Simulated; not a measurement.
Reactions of C2H5BClF, SMILES `CB(Cl)CF`.

Calculated with an electronic-structure code (gas phase, PBE0-D4/def2-TZVP geometries, no zero-point term in ΔE). CCSD(T)/CBS adds triple-zeta CCSD(T) − MP2 to the extrapolated MP2 energy (def2 sets, frozen cores). This one scheme is used for every species. One conformer a species, not always the lowest. Close contacts that the SMILES don't draw, and that count in the energies: Cl···B 2.08 Å in `BC(C)(F)Cl`.

Order these by ΔE at CCSD(T)/CBS, lowest first. (Estimate.)
A. `CB(Cl)CF` + `O[SiH3]` → `CB(Cl)O[SiH3]` + `CF`
B. `CB(Cl)CF` + `N[SiH2][AlH2]` → `CN[SiH2][AlH2]` + `FCBCl`
C. `CB(Cl)CF` → `BC(C)(F)Cl`
D. `CB(Cl)CF` + HCl → `CB(Cl)Cl` + `CF`
E. `CB(Cl)CF` → `CBCl` + `[CH]F`
F. `CB(Cl)CF` + H₂S → `CB(S)CF` + HCl
G. `CB(Cl)CF` + `CC(=O)O` → `CB(Cl)OC(C)=O` + `CF`

A (-33.2 kcal/mol), G (-23.4 kcal/mol), D (-20.1 kcal/mol), F (+2.5 kcal/mol), B (+25.1 kcal/mol), C (+42.0 kcal/mol), E (+96.4 kcal/mol).

Largest T1 diagnostic: 0.018, for `[CH]F`.

Wall times of runs on species here: PBE0-D4/def2-TZVP vibrational analysis (13 runs), 1.5 s to 2.5 min each. They ran on 2 to 4 threads of various AMD EPYC, Arm Neoverse and Intel Xeon processors (where recorded). Some shared hosts; development build.
